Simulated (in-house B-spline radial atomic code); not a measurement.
The outermost shell (largest non-relativistic mean radius) with and without relativity; Dirac values are averaged over j. Computed with an all-electron radial atomic-structure program (B-spline basis): non-relativistic Hartree-Fock and Dirac-Hartree-Fock, averages of the configuration (point nuclei without relativity, finite nuclei with it).

For ions that NIST doesn't list, the configuration is carried over from the isoelectronic series.

```tsv
ion	configuration	outermost shell	radius non-relativistic (bohr)	radius Dirac (bohr)	radius change (%)	level non-relativistic (eV)	level Dirac (eV)	spin-orbit splitting (eV)
Be3+	1s1	1s	0.375	0.37489	-0.028402	-217.691	-217.74	-
Ne3+	[He] 2s2 2p3	2s	0.79637	0.79509	-0.16037	-117.076	-117.27	-
Sc3+	[Ne] 3s2 3p6	3p	1.136	1.1344	-0.14478	-73.595	-73.629	0.57797
Cd3+	[Kr] 4d9	4d	1.1822	1.1904	0.69747	-54.824	-54.083	0.82781
Pr3+	[Xe] 4f2	5p	1.7176	1.6889	-1.6685	-52.224	-52.953	3.3279
Gd3+	[Xe] 4f7	5p	1.579	1.5397	-2.4938	-56.864	-58.28	4.7707
Ho3+	[Xe] 4f10	5p	1.5113	1.4662	-2.9896	-59.390	-61.268	5.8103
W3+	[Xe] 4f14 5d3	5d	1.7219	1.7522	1.7552	-37.783	-36.609	0.81743
Re3+	[Xe] 4f14 5d4	?	?	?	?	?	?	?
Au3+	[Xe] 4f14 5d8	?	?	?	?	?	?	?
Tl3+	[Xe] 4f14 5d10	5d	1.3149	1.3305	1.1866	-53.183	-51.605	2.4537
At3+	[Xe] 4f14 5d10 6s2 6p2	?	?	?	?	?	?	?
Mt3+	[Rn] 5f14 6d5 7s1	7s	2.9019	2.3566	-18.791	-29.689	-37.823	-
```

Problem. Fill in the row of Re3+.

Solution. outermost shell: 5d; radius non-relativistic (bohr): 1.6447; radius Dirac (bohr): 1.6718; radius change (%): 1.6452; level non-relativistic (eV): -39.988; level Dirac (eV): -38.76; spin-orbit splitting (eV): 0.99799.

Problem. Fill in the row of Au3+.

Solution. outermost shell: 5d; radius non-relativistic (bohr): 1.4056; radius Dirac (bohr): 1.4241; radius change (%): 1.3114; level non-relativistic (eV): -48.769; level Dirac (eV): -47.313; spin-orbit splitting (eV): 1.8923.

Problem. Fill in the row of At3+.

Solution. outermost shell: 6p; radius non-relativistic (bohr): 2.3519; radius Dirac (bohr): 2.2681; radius change (%): -3.563; level non-relativistic (eV): -35.987; level Dirac (eV): -36.972; spin-orbit splitting (eV): 4.2302.

Timing: 26 timed runs behind this took 0.01 to 2.2 s of wall time each (median 0.16 s), on one thread (processor not recorded).
